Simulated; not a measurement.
Reactions of CH8GeO2Si, SMILES `CO[SiH2][O][GeH3]`.

Isolated molecules relaxed with PBE0-D4/def2-TZVP; ΔE leaves out vibrations. CCSD(T)/CBS adds triple-zeta CCSD(T) − MP2 to the extrapolated MP2 energy (def2 sets, frozen cores). This one scheme is used for every species, atoms too. DFT in def2-TZVPP. B3LYP here is the variant with VWN-RPA as its local correlation; programs differ in this. Open shells (•) are unrestricted, without spin–orbit coupling. Spin–orbit coupling would lower the free atoms: a little for C, O, Si; clearly for Ge. For Ge outer-core shells are correlated without core-valence functions, so the limit isn't a true one: a few kJ/mol of doubt a bond, and 10 to 20 or more in all where bonds break to atoms. Scalar relativity is left out up to krypton. One conformer a species, not always the lowest.

```json
{"reaction": "`CO[SiH2][O][GeH3]` + `CC(=N)S` → `N=[C](S)[GeH3]` + `CO[SiH2]OC`", "PBE-D4 (kJ/mol)": "115", "HF/CBS(def2) (kJ/mol)": "145", "B2PLYP (kJ/mol)": "128", "B3LYP-D4 (kJ/mol)": "123", "CCSD(T)/CBS(def2) (kJ/mol)": "127"}
{"reaction": "`CO[SiH2][O][GeH3]` + `O[SiH](F)CS` → `CO[SiH2]CS` + `O[SiH](F)[O][GeH3]`", "PBE-D4 (kJ/mol)": "-14", "HF/CBS(def2) (kJ/mol)": "-19", "B2PLYP (kJ/mol)": "-16", "B3LYP-D4 (kJ/mol)": "-16", "CCSD(T)/CBS(def2) (kJ/mol)": "-16"}
{"reaction": "`CO[SiH2][O][GeH3]` + HCl → `Cl[SiH2][O][GeH3]` + CH₃OH", "PBE-D4 (kJ/mol)": "-10", "HF/CBS(def2) (kJ/mol)": "2", "B2PLYP (kJ/mol)": "-1", "B3LYP-D4 (kJ/mol)": "-1", "CCSD(T)/CBS(def2) (kJ/mol)": "-2"}
{"reaction": "`CO[SiH2][O][GeH3]` + CH₄ → `C[SiH2][O][GeH3]` + CH₃OH", "PBE-D4 (kJ/mol)": "102", "HF/CBS(def2) (kJ/mol)": "124", "B2PLYP (kJ/mol)": "115", "B3LYP-D4 (kJ/mol)": "116", "CCSD(T)/CBS(def2) (kJ/mol)": "112"}
{"reaction": "`CO[SiH2][O][GeH3]` + `[Cl][AlH][Cl]` → `Cl[SiH2][O][GeH3]` + `C[O][AlH][Cl]`", "PBE-D4 (kJ/mol)": "14", "HF/CBS(def2) (kJ/mol)": "28", "B2PLYP (kJ/mol)": "18", "B3LYP-D4 (kJ/mol)": "17", "CCSD(T)/CBS(def2) (kJ/mol)": "21"}
{"reaction": "`CO[SiH2][O][GeH3]` → `[O][GeH3]`• + `CO[SiH2]`•", "PBE-D4 (kJ/mol)": "533", "HF/CBS(def2) (kJ/mol)": "443", "B2PLYP (kJ/mol)": "556", "B3LYP-D4 (kJ/mol)": "543", "CCSD(T)/CBS(def2) (kJ/mol)": "582"}
{"reaction": "`CO[SiH2][O][GeH3]` → C• + Ge• + 8 H• + 2 O• + Si•", "PBE-D4 (kJ/mol)": "4513", "HF/CBS(def2) (kJ/mol)": "3319", "B2PLYP (kJ/mol)": "4459", "B3LYP-D4 (kJ/mol)": "4495", "CCSD(T)/CBS(def2) (kJ/mol)": "4533"}
{"reaction": "`CO[SiH2][O][GeH3]` → `C[O]`• + `[SiH2][O][GeH3]`•", "PBE-D4 (kJ/mol)": "474", "HF/CBS(def2) (kJ/mol)": "386", "B2PLYP (kJ/mol)": "495", "B3LYP-D4 (kJ/mol)": "483", "CCSD(T)/CBS(def2) (kJ/mol)": "522"}
{"reaction": "`CO[SiH2][O][GeH3]` + `F[SiH](F)S` → `F[SiH2][O][GeH3]` + `CO[SiH](F)S`", "PBE-D4 (kJ/mol)": "-8", "HF/CBS(def2) (kJ/mol)": "-10", "B2PLYP (kJ/mol)": "-10", "B3LYP-D4 (kJ/mol)": "-9", "CCSD(T)/CBS(def2) (kJ/mol)": "-9"}
{"reaction": "`CO[SiH2][O][GeH3]` + `[NH2][GeH3]` → `CO[SiH2][NH][GeH3]` + `[OH][GeH3]`", "PBE-D4 (kJ/mol)": "42", "HF/CBS(def2) (kJ/mol)": "61", "B2PLYP (kJ/mol)": "50", "B3LYP-D4 (kJ/mol)": "50", "CCSD(T)/CBS(def2) (kJ/mol)": "48"}
```

Largest T1 diagnostic: 0.019, for `C[O]`•.

Wall-clock times of runs on species here (2 to 14 atoms): PBE-D4/def2-TZVPP single point (24 runs), 0.25 to 9 s each on 2 to 4 threads, plus one NVIDIA H100 GPU for 2 of the runs; PBE0-D4/def2-TZVPP single point (24 runs), 0.2 to 15 s each on 2 to 4 threads, plus one NVIDIA H100 GPU for 2 of the runs; B3LYP-D4/def2-TZVPP single point (24 runs), 0.25 to 15 s each on 2 to 4 threads, plus one NVIDIA H100 GPU for 2 of the runs; CCSD(T)/def2-TZVPP single point (24 runs), 0.25 s to 4 min each on 2 to 4 threads, plus one NVIDIA H100 GPU for 3 of the runs; PBE0-D4/def2-TZVP relaxation (24 runs), 0.65 s to 5.7 min each on 2 to 4 threads, plus one NVIDIA H100 GPU for 2 of the runs; PBE0-D4/def2-TZVP vibrational analysis (20 runs), 1.5 s to 7.6 min each on 2 to 4 threads. They ran on various AMD EPYC, Arm Neoverse and Intel Xeon processors (where recorded). Some hosts and some GPUs were shared, so the times are rough. The program was a development build.
